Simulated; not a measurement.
Calculated with an electronic-structure code (gas phase, PBE0-D4/def2-TZVP geometries, no zero-point term in ΔE). CCSD(T)/CBS adds triple-zeta CCSD(T) − MP2 to the extrapolated MP2 energy (def2 sets, frozen cores). Functionals use def2-TZVPP. B3LYP here is the variant with VWN-RPA as its local correlation; programs differ in this. def2 core potentials past Kr. For Zr outer-core shells are correlated without core-valence functions, which leaves a few kJ/mol of doubt a bond. One conformer a species, not always the lowest.

Consider the ligand exchange at a Zr–N bond: `C[N](C)[Zr]([F])([F])[F]` + `CC(C)(C)N` → `CC(C)(C)[NH][Zr]([F])([F])[F]` + `CNC`.

```json
{"level": "LDA (SPW92)", "ΔE (kJ/mol)": "-3.4", "difference from CCSD(T)/CBS": "1.8"}
{"level": "B3LYP-D4", "ΔE (kJ/mol)": "-3.4", "difference from CCSD(T)/CBS": "1.8"}
{"level": "r2SCAN0-D4", "ΔE (kJ/mol)": "-4.1", "difference from CCSD(T)/CBS": "1.1"}
{"level": "ωB97X-V", "ΔE (kJ/mol)": "-5.3", "difference from CCSD(T)/CBS": "-0.1"}
{"level": "B2PLYP", "ΔE (kJ/mol)": "-1.4", "difference from CCSD(T)/CBS": "3.8"}
{"level": "BLYP", "ΔE (kJ/mol)": "2.7", "difference from CCSD(T)/CBS": "7.9"}
{"level": "B3LYP", "ΔE (kJ/mol)": "0.6", "difference from CCSD(T)/CBS": "5.8"}
{"level": "CCSD(T)/def2-SVP", "ΔE (kJ/mol)": "-5.8", "difference from CCSD(T)/CBS": "-0.6"}
{"level": "MP2/def2-TZVPP", "ΔE (kJ/mol)": "-4.2", "difference from CCSD(T)/CBS": "1.0"}
{"level": "SCS-MP2/def2-QZVPP", "ΔE (kJ/mol)": "-3.9", "difference from CCSD(T)/CBS": "1.3"}
{"level": "CCSD(T)/CBS", "ΔE (kJ/mol)": "-5.2", "difference from CCSD(T)/CBS": "0"}
```

Largest T1 diagnostic among the species: 0.016.

The D4 term adds −4.0 kJ/mol with B3LYP and −2.5 kJ/mol with PBE0; it sums over pairs of atoms, weighted by their polarisabilities, and B3LYP, whose exchange is more repulsive, gets the larger term. From BLYP to BHLYP (50 % exact exchange), in def2-TZVPP and without D4, ΔE moves by −4.7 kJ/mol. Leaving LDA and LC-ωPBE aside and taking each functional with its dispersion term where it has one, the values, not all of them listed here, spread over 4.8 kJ/mol, from ωB97M-V to revPBE-D4. LDA lies −4.4 kJ/mol from PBE without D4.

CCSD(T)/CBS has its own doubt, a few kJ/mol and more with outer-core shells, so smaller differences from it don't rank the levels.

Wall-clock times of runs on species here (10 to 19 atoms): PBE-D4/def2-TZVPP single point (4 runs), 1.8 to 13 s each on 2 to 5 threads, plus one NVIDIA H100 GPU for 2 of the runs; CCSD(T)/def2-SVP single point (4 runs), 1.4 to 15 s each on 2 to 5 threads, plus one NVIDIA H100 GPU for 2 of the runs; wB97M-V/def2-TZVPP single point (4 runs), 6 to 19 s each on 2 to 5 threads, plus one NVIDIA H100 GPU for 2 of the runs; PBE0-D4/def2-TZVP vibrational analysis (3 runs), 67 s to 5.1 min each on 2 to 4 threads, plus one NVIDIA H100 GPU for one of the runs. The processor was AMD EPYC 7R13 (where recorded). Some hosts and some GPUs were shared with other jobs. The program was a development build.
